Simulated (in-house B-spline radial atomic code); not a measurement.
Configurations of Po IX (Po8+), with energies counted from [Xe] 4f14 (5d3/2)4 (5d5/2)4. Level of theory: Dirac-Hartree-Fock, average of each configuration as written, Fermi nucleus of rms radius 5.5628 fm; calculated with a radial B-spline atomic code at the basis-set limit. Energies include first-order Breit, QED and recoil terms.

Occupations are held fixed; configurations that lie above the ionisation limit could autoionise.

| configuration | E - E(ref) (eV) | highest orbital | its <r> (bohr) |
| --- | --- | --- | --- |
| [Xe] 4f14 (5d3/2)3 (5d5/2)5 | 3.9339 | 5d5/2 | 1.097 |
| [Xe] 4f14 (5d3/2)2 (5d5/2)6 | 7.4763 | 5d5/2 | 1.096 |
| [Xe] 4f14 (5d3/2)2 (5d5/2)5 (6p1/2)1 | 55.57 | 6p1/2 | 1.837 |
| [Xe] (4f5/2)6 (4f7/2)7 (5d3/2)2 (5d5/2)6 6s1 | 196.14 | 6s1/2 | 1.666 |
| [Xe] (4f5/2)6 (4f7/2)7 (5d3/2)2 (5d5/2)6 (7g7/2)1 | 287.79 | 7g7/2 | 6.748 |
| [Kr] (4d3/2)3 (4d5/2)6 4f14 5s2 5p6 (5d3/2)4 (5d5/2)4 (8g9/2)1 | 607.15 | 8g9/2 | 9.184 |

Problem. Order these further configurations by energy, lowest first.
A. [Kr] (4d3/2)3 (4d5/2)6 4f14 5s2 5p6 (5d3/2)4 (5d5/2)4 (6g7/2)1
B. [Xe] (4f5/2)5 (4f7/2)8 (5d3/2)2 (5d5/2)6 (5g9/2)1
C. [Xe] (4f5/2)5 (4f7/2)8 (5d3/2)3 (5d5/2)5 (6p3/2)1
D. [Kr] 4d10 4f14 5s2 (5p1/2)2 (5p3/2)3 (5d3/2)4 (5d5/2)4 6s1
E. [Kr] 4d10 4f14 5s2 (5p1/2)2 (5p3/2)3 (5d3/2)3 (5d5/2)5 (6f5/2)1

Solution. D (110.06 eV), E (180.55 eV), C (219.24 eV), B (271.22 eV), A (593.36 eV).

Problem. How far above the reference does [Xe] 4f14 (5d3/2)3 (5d5/2)4 (8g9/2)1 lie?

Solution. 132.58 eV; its least bound orbital is 8g9/2 with <r> = 9.201 bohr.

Time and hardware: 13 timed runs behind this took 1.1 to 2.3 s of wall time each (median 1.3 s), on one thread (processor not recorded).
